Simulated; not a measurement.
Species: the fermium ion Fm2+. Configuration: [Rn] 5f12 (the NIST ground configuration). Calculated with a radial shooting solver on a logarithmic mesh with Libxc functionals: Dirac Kohn-Sham, PBE, spin-unpolarised, spherical densities, finite nucleus; open shells fill j = l - 1/2 first; Fermi nuclear charge, rms radius 5.89 fm (estimated from 0.836 A^(1/3) + 0.57 fm).

Radial electron density D(r) = 4 pi r^2 rho(r):

| r (bohr) | D(r) (e/bohr) |
|---|---|
| 0.001051 | 38.79 |
| 0.001214 | 45.84 |
| 0.001413 | 54.35 |
| 0.001632 | 63.46 |
| 0.0019 | 74.15 |
| 0.002194 | 85.21 |
| 0.002554 | 97.70 |
| 0.00295 | 110.0 |
| 0.003406 | 122.3 |
| 0.003966 | 134.8 |
| 0.00458 | 145.5 |
| 0.005332 | 154.7 |
| 0.006158 | 160.7 |
| 0.007111 | 163.5 |
| 0.008279 | 162.8 |
| 0.009561 | 158.9 |
| 0.01113 | 152.7 |
| 0.01285 | 146.4 |
| 0.01485 | 142.1 |
| 0.01728 | 142.2 |
| 0.01996 | 148.3 |
| 0.02324 | 160.9 |
| 0.02683 | 176.1 |
| 0.03124 | 190.5 |
| 0.03608 | 197.3 |
| 0.04167 | 194.3 |
| 0.04851 | 181.8 |
| 0.05602 | 167.9 |
| 0.06521 | 161.0 |
| 0.07531 | 167.4 |
| 0.08698 | 182.8 |
| 0.1013 | 195.1 |
| 0.1169 | 190.1 |
| 0.1361 | 165.7 |
| 0.1572 | 139.1 |
| 0.183 | 127.0 |
| 0.2114 | 134.7 |
| 0.2441 | 145.8 |
| 0.2842 | 139.9 |
| 0.3282 | 113.6 |
| 0.3821 | 79.75 |
| 0.4413 | 58.87 |
| 0.5096 | 52.25 |
| 0.5933 | 51.37 |
| 0.6852 | 47.59 |
| 0.7977 | 39.18 |
| 0.9212 | 30.44 |
| 1.064 | 23.32 |
| 1.239 | 17.59 |
| 1.43 | 13.01 |
| 1.665 | 8.717 |
| 1.923 | 5.347 |
| 2.239 | 2.790 |
| 2.586 | 1.311 |
| 2.986 | 0.5346 |
| 3.476 | 0.1756 |
| 4.015 | 0.05135 |
| 4.674 | 0.01149 |
| 5.397 | 0.002282 |

D(r) has 4 maxima, at r = 0.00746, 0.0373, 0.105, 0.254 bohr, and minima at 0.0160, 0.0652, 0.183 bohr, inside which lie 2.12, 10.76, 30.22 electrons.

Run time: the run behind this needed 0.26 s of wall time on one thread (processor not recorded).
